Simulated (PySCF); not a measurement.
Question: Give a PBE0-D3(BJ)/def2-SVP geometry of `C[NH2]->[Ga]([Cl])([Cl])[Cl]` (Ga(NH2Me)Cl3).

Answer: 
```xyz
11
CH5Cl3GaN angstrom
Ga    -0.191   -0.422   -1.516
N     -0.223   -0.440    0.540
C      0.400    0.737    1.163
H      0.230   -1.305    0.843
H     -1.205   -0.525    0.810
H      0.342    0.700    2.260
H      1.450    0.783    0.846
H     -0.110    1.635    0.792
Cl     1.937   -0.390   -1.901
Cl    -1.280    1.405   -1.901
Cl    -1.251   -2.263   -1.905
```

Orientation and origin are arbitrary. Atoms count from 1 in this order. N2 (nitrogen bonded to C, Ga and 2 H) is distorted tetrahedral (angles from 106.1° to 114.2°). All 3 Cl–Ga bonds measure 2.160 to 2.163 Å. Ga1 (gallium bonded to 3 Cl and N) is distorted tetrahedral (angles from 99.5° to 117.6°). Of the pairs four or more bonds apart, H8···Cl10 is among the closest relative to their van der Waals radii: 2.94 Å, 100 % of the sum of Bondi's values.

Bonds between heavy atoms (Å): Ga1–N2 2.057, Ga1–Cl9 2.163, Ga1–Cl10 2.162, Ga1–Cl11 2.160, N2–C3 1.470.

Method: PBE0-D3(BJ)/def2-SVP geometry optimisation, gas phase in PySCF.

Whether it is a minimum is left open (no frequencies).

Hardware: Intel Xeon at 2.50 GHz, one thread, no GPU, shared host with 64 logical CPUs at a one-minute load of 58. Cost: 3.8 min wall, 2.7 min CPU, 0.53 GiB resident at most. This is the geometry optimisation.
